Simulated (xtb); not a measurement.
xtb input (GFN1-xTB):

```bash
xtb mol.xyz --gfn 1 --sp --chrg -1 --uhf 0
```
mol.xyz:
```
4

Si    -0.64024512     0.77858955     0.83913768
Br     0.79302653    -0.97801025    -0.31551456
F     -0.07405529     2.07787832    -0.02444606
F     -2.01399991     0.51435556    -0.05387816
```

End of the output:

```
         :::::::::::::::::::::::::::::::::::::::::::::::::::::
         ::                     SUMMARY                     ::
         :::::::::::::::::::::::::::::::::::::::::::::::::::::
         :: total energy             -16.380116425148 Eh    ::
         :: gradient norm              0.038081144688 Eh/a0 ::
         :: HOMO-LUMO gap              4.147867768511 eV    ::
         ::.................................................::
         :: SCC energy               -16.395284451277 Eh    ::
         :: -> electrostatic           0.189456165063 Eh    ::
         :: repulsion energy           0.016264536115 Eh    ::
         :: dispersion energy         -0.001096509987 Eh    ::
         :: halogen bond corr.         0.000000000000 Eh    ::
         :: add. restraining           0.000000000000 Eh    ::
         :: total charge              -1.000000000000 e     ::
         :::::::::::::::::::::::::::::::::::::::::::::::::::::

           -------------------------------------------------
          |                Property Printout                |
           -------------------------------------------------

    * Orbital Energies and Occupations

         #    Occupation            Energy/Eh            Energy/eV
      -------------------------------------------------------------
         1        2.0000           -0.5673821             -15.4393
         2        2.0000           -0.5647331             -15.3672
         3        2.0000           -0.3977023             -10.8220
         4        2.0000           -0.3117751              -8.4838
         5        2.0000           -0.2902948              -7.8993
         6        2.0000           -0.2873707              -7.8198
         7        2.0000           -0.2873517              -7.8192
         8        2.0000           -0.2769083              -7.5351
         9        2.0000           -0.2628932              -7.1537
        10        2.0000           -0.1996815              -5.4336
        11        2.0000           -0.1502443              -4.0884
        12        2.0000           -0.1496071              -4.0710
        13        2.0000           -0.1163479              -3.1660 (HOMO)
        14                          0.0360834               0.9819 (LUMO)
        15                          0.0678965               1.8476
Note: The following floating-point exceptions are signalling: IEEE_DENORMAL
normal termination of xtb
        16                          0.1445445               3.9333
        17                          0.2052673               5.5856
        18                          0.2067427               5.6258
        19                          0.2122706               5.7762
        20                          0.2189719               5.9585
        21                          0.3650724               9.9341
        22                          0.4044609              11.0059
        23                          0.4243591              11.5474
        24                          0.4327782              11.7765
       ...                                ...                  ...
        26                          0.9272415              25.2315
      -------------------------------------------------------------
                  HL-Gap            0.1524313 Eh            4.1479 eV
             Fermi-level           -0.0401323 Eh           -1.0921 eV

  Mulliken/CM5 charges         n(s)   n(p)   n(d)
     1Si    0.01922 -0.04678   1.597  1.664  0.720
     2Br   -0.32649 -0.29788   1.951  5.374  0.001
     3F    -0.34637 -0.32767   1.796  5.550  0.000
     4F    -0.34637 -0.32767   1.796  5.550  0.000

Wiberg/Mayer (AO) data.
largest (>0.10) Wiberg bond orders for each atom

 ---------------------------------------------------------------------------
     #   Z sym  total        # sym  WBO       # sym  WBO       # sym  WBO
 ---------------------------------------------------------------------------
     1  14 Si   3.268 --     3 F    1.103     4 F    1.103     2 Br   1.063
     2  35 Br   1.093 --     1 Si   1.063
     3   9 F    1.136 --     1 Si   1.103
     4   9 F    1.136 --     1 Si   1.103
 ---------------------------------------------------------------------------

Topologies differ in total number of bonds
Writing topology from bond orders to xtbtopo.mol

 dipole moment from electron density (au)
     X       Y       Z
   0.5668  -0.6961  -0.3795  total (Debye):    2.477

           -------------------------------------------------
          | TOTAL ENERGY              -16.380116425148 Eh   |
          | GRADIENT NORM               0.038081144688 Eh/α |
          | HOMO-LUMO GAP               4.147867768511 eV   |
           -------------------------------------------------

------------------------------------------------------------------------
------------------------------------------------------------------------
 total:
 SCF:
```
